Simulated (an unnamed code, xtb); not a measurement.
One start, two levels: [SnO2(CH3)]−, start shape: T-shaped, trans O/O.

```xyz
7

Sn     0.0755    -1.0525     0.9661
O      0.6671     0.2015     2.2861
O     -0.5161    -2.3066    -0.3539
C     -0.0422     0.5887    -0.5404
H      0.2561     1.5294    -0.0776
H      0.6248     0.3665    -1.3733
H     -1.0651     0.6731    -0.9072
```
Charge -1, spin multiplicity 1.

With GFN2-xTB (xtb) the first stationary point (not proven a minimum (small imaginary modes left: 12i cm⁻¹)) lies 34.5 kcal/mol below the start; the intended bonds are there, in a shape that is trigonal planar; point group Cs.

What does B3LYP (VWN5)-D3(BJ)/def2-TZVPD with def2 ECPs, restricted as run in the unnamed code give from the same start?

The same connectivity: the first stationary point (very flat minimum (lowest mode 9i cm⁻¹; its symmetry is not resolved)) lies 24.3 kcal/mol below the start; the intended bonds are there, in a shape that is trigonal planar; point group Cs.
Bond lengths (Å): Sn1–O2 1.881, Sn1–O3 1.881, Sn1–C4 2.219, C4–H5 1.090, C4–H6 1.091, C4–H7 1.091; angles (°): O2–Sn1–O3 135.2, O2–Sn1–C4 112.4, O3–Sn1–C4 112.5, Sn1–C4–H5 109.3, Sn1–C4–H6 109.2, Sn1–C4–H7 109.2, H5–C4–H6 110.2, H5–C4–H7 110.2, H6–C4–H7 108.6.  Bonds are judged by distance (1.2 times the sum of covalent radii, 1.32 for bridging hydrogen, 1.5 where pieces are held stiffly; atoms across a flat four-ring of two O, N, S or halogen bridges, and doubly bridged s-block atoms, are not joined).
